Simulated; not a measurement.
`C[B]([SiH3])[GaH2]` + `[CH3][AlH][SH]` → `[CH3][AlH][S][GaH2]` + `CB[SiH3]` at 600 K and 1 bar (cleavage of the Ga–B bond).

Isolated molecules relaxed with PBE0-D4/def2-TZVP; ΔE leaves out vibrations. CBS: MP2 limit from def2 TZ/QZ plus the TZ coupled-cluster correction, frozen cores. This one scheme is used for every species. For Ga outer-core shells are correlated without core-valence functions, which leaves a few kJ/mol of doubt a bond. Scalar relativity is left out up to krypton. Each species was taken in one conformer, which may not be the lowest.

```tsv
species	CCSD(T)/CBS energy (Eh)	H − E (kJ/mol)	S (J/(mol·K))
`C[B]([SiH3])[GaH2]`	-2280.62864	276.5	498.8
`[CH3][AlH][SH]`	-680.89694	186.2	392.5
`[CH3][AlH][S][GaH2]`	-2605.46238	221.0	491.8
`CB[SiH3]`	-356.10570	243.9	396.6
```

H − E and S are ideal-gas, rigid-rotor, harmonic terms from PBE0-D4/def2-TZVP, for one conformer and one mirror image of each species. 1 Eh = 2625.50 kJ/mol, R = 8.31446 J/(mol·K).

**Question.** By hand: ΔE, ΔH, ΔS and ΔG.

**Answer.** ΔE = (-2605.46238) + (-356.10570) − (-2280.62864) − (-680.89694) = -0.04250 Eh = -111.6 kJ/mol. Δ(H − E) = 221.0 + 243.9 − 276.5 − 186.2 = 2.2, so ΔH = -109.4 kJ/mol. ΔS = 491.8 + 396.6 − 498.8 − 392.5 = -2.9 J/(mol·K). ΔG = -109.4 − 600 × (-2.9)/1000 = -107.7 kJ/mol.

**Question.** By hand: the equilibrium constant, and the temperature at which ΔG would vanish if ΔH and ΔS stayed fixed.

**Answer.** log₁₀ K = −ΔG/(RT ln 10) = 9.4. ΔG = 0 at ΔH/ΔS = 37724 K, far beyond where these terms or the molecules hold.

The number of gas molecules stays the same, so ΔS is small and ΔH decides. A doubt of 5 kJ/mol in ΔE shifts log₁₀ K by 0.4 here. Other conformers and mirror images would add mixing entropy, several J/(mol·K) or more a flexible species. Modes under 60 cm⁻¹, often nearly free rotors, make the harmonic entropy too high. These are equilibria of isolated gas molecules and say nothing of rates. Largest T1 diagnostic: 0.014 (customary marks: 0.02 for closed shells, 0.045 for open ones).

Wall times of runs on species here (8 to 12 atoms): PBE0-D4/def2-TZVP relaxation (4 runs), 19 s to 1.9 min each; PBE0-D4/def2-TZVP vibrational analysis (4 runs), 94 s to 3.4 min each. They ran on 2 to 4 threads of AMD EPYC 9R14 or Arm Neoverse V1 (where recorded). Some hosts were shared, and the program was a development build.
